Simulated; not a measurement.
**A relaxation, step by step**

C$_{2}$H$_{8}$AlNO, closed shell, PBE0-D4/def2-TZVP. Settings:

```yaml
hamiltonian: {xc: pbe0, dispersion: d4}
relax: {f_tol: 0.005, max_steps: 200}
```

Start, a step off a saddle point along its unstable mode:

```csv
atom,x (Å),y (Å),z (Å)
Al1,1.3627,0.0434,1.4888
N2,-0.1028,0.0021,0.1232
C3,-0.4098,-1.2326,-0.6091
C4,-0.4245,1.1976,-0.6655
O5,0.2159,0.0612,2.6202
H6,-0.5120,0.0176,0.9416
H7,2.8838,0.0456,1.0780
H8,-0.2393,-2.0881,0.0404
H9,0.2152,-1.3389,-1.5003
H10,-1.4549,-1.2307,-0.9223
H11,-0.2639,2.0842,-0.0566
H12,0.1990,1.2697,-1.5610
H13,-1.4695,1.1689,-0.9775
```

| step | energy less the last (meV) | largest force component (eV/Å) |
| --- | --- | --- |
| 1 | 568.3 | 7.069 |
| 2 | 99.5 | 1.236 |
| 3 | 43.1 | 0.184 |
| 4 | 26.9 | 0.401 |
| 5 | 19.7 | 0.351 |
| 6 | 5.6 | 0.196 |
| 7 (rejected trial) | 10.8 | 0.302 |
| 8 | 2.6 | 0.104 |
| 9 | 0.7 | 0.085 |
| 10 | 0.2 | 0.024 |
| 11 | 0.0 | 0.007 |
| 12 | 0.0 | 0.003 |

Step 5, positions (Å) and forces (eV/Å):

```
atom       x       y       z      Fx      Fy      Fz
 Al1   1.324   0.038   1.495   0.266   0.034  -0.178
  N2  -0.201   0.002   0.167  -0.127  -0.004   0.145
  C3  -0.393  -1.233  -0.596   0.005  -0.036  -0.007
  C4  -0.405   1.198  -0.652   0.010   0.039  -0.005
  O5   0.451   0.068   2.854   0.049  -0.011   0.063
  H6  -0.840   0.017   0.980   0.172  -0.003  -0.245
  H7   2.735   0.046   0.710  -0.351  -0.015   0.159
  H8  -0.301  -2.091   0.071  -0.008  -0.009   0.002
  H9   0.369  -1.307  -1.375  -0.010   0.013   0.033
 H10  -1.380  -1.257  -1.068   0.006  -0.008  -0.003
 H11  -0.321   2.087  -0.026  -0.007   0.007   0.002
 H12   0.356   1.243  -1.434  -0.009  -0.013   0.036
 H13  -1.392   1.190  -1.125   0.004   0.005  -0.002
```

Last step (12):

```tsv
atom	x (Å)	y (Å)	z (Å)
Al1	1.3060	0.0408	1.4768
N2	-0.2586	0.0046	0.1934
C3	-0.3856	-1.2350	-0.5789
C4	-0.3998	1.2029	-0.6390
O5	0.6188	0.0595	2.9355
H6	-0.9572	0.0182	0.9381
H7	2.5917	0.0358	0.5460
H8	-0.3610	-2.0891	0.0990
H9	0.4508	-1.3130	-1.2755
H10	-1.3207	-1.2573	-1.1461
H11	-0.3857	2.0899	-0.0043
H12	0.4360	1.2564	-1.3385
H13	-1.3348	1.1861	-1.2066
```

The run took about 26 s on 8 CPU threads of a Oxide Virtual Turin-like (shared host).
